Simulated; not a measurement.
C2H5O2 (SMILES CC(O)=[OH+]), charge +1, singlet, at a GFN2-xTB geometry. Base run: CCSD/def2-SVP.

Here is a job for the program.
Input:
```yaml
crystal:
  periodic: [false, false, false]
  atoms:
    - {symbol: C, position_ang: [-0.05075687, 0.03312616, -0.00106988]}
    - {symbol: O, position_ang: [0.11377432, 1.30478316, -0.05777828]}
    - {symbol: O, position_ang: [-1.23877575, -0.41055690, 0.02708311]}
    - {symbol: H, position_ang: [-1.95695509, 0.25637179, 0.00329567]}
    - {symbol: C, position_ang: [1.04903561, -0.93384435, 0.03298616]}
    - {symbol: H, position_ang: [2.03083415, -0.46821058, 0.00540150]}
    - {symbol: H, position_ang: [0.96274621, -1.55815232, 0.92681972]}
    - {symbol: H, position_ang: [0.94995395, -1.63357894, -0.80169884]}
    - {symbol: H, position_ang: [1.02375979, 1.65406907, -0.07975445]}
basis:
  gaussian:
    orbitals: def2-SVP
total_charge: 1
magnetization: {spin_polarized: false}
correlation: {method: ccsd}
```

Each row names what was changed in the base input (with any setting that the change needs).

```json
[
 {"change": "base", "ΔE vs base (kcal/mol)": "0.000", "MP2 correlation (Eh)": "-0.62900", "CC correlation without the perturbative part (Eh)": "-0.65961", "basis functions": "81"},
 {"change": "method = bccd_t", "ΔE vs base (kcal/mol)": "-11.68", "MP2 correlation (Eh)": "-0.62900", "CC correlation without the perturbative part (Eh)": "-0.65816", "basis functions": "81"},
 {"change": "accuracy = high", "ΔE vs base (kcal/mol)": "-0.003", "MP2 correlation (Eh)": "-0.62900", "CC correlation without the perturbative part (Eh)": "-0.65961", "basis functions": "81"},
 {"change": "electrons = outside_noble_gas", "ΔE vs base (kcal/mol)": "0.000", "MP2 correlation (Eh)": "-0.62900", "CC correlation without the perturbative part (Eh)": "-0.65961", "basis functions": "81"},
 {"change": "fitting = cc-pVTZ-JKFIT (mean field), cc-pVTZ-RIFIT (correlation)", "ΔE vs base (kcal/mol)": "0.062", "MP2 correlation (Eh)": "-0.62894", "CC correlation without the perturbative part (Eh)": "-0.65957", "basis functions": "81"},
 {"change": "method = bccd", "ΔE vs base (kcal/mol)": "0.91", "MP2 correlation (Eh)": "-0.62900", "CC correlation without the perturbative part (Eh)": "-0.65816", "basis functions": "81"},
 {"change": "lower_state_search = off", "ΔE vs base (kcal/mol)": "0.000", "MP2 correlation (Eh)": "-0.62900", "CC correlation without the perturbative part (Eh)": "-0.65961", "basis functions": "81"},
 {"change": "reference functional = pbe0", "ΔE vs base (kcal/mol)": "2.04", "MP2 correlation (Eh)": "-", "CC correlation without the perturbative part (Eh)": "-0.67719", "basis functions": "81"},
 {"change": "method = rpa", "ΔE vs base (kcal/mol)": "-31.64", "MP2 correlation (Eh)": "-", "CC correlation without the perturbative part (Eh)": "-", "basis functions": "81"},
 {"change": "diis_vectors = 4", "ΔE vs base (kcal/mol)": "0.000", "MP2 correlation (Eh)": "-0.62900", "CC correlation without the perturbative part (Eh)": "-0.65961", "basis functions": "81"}
]
```
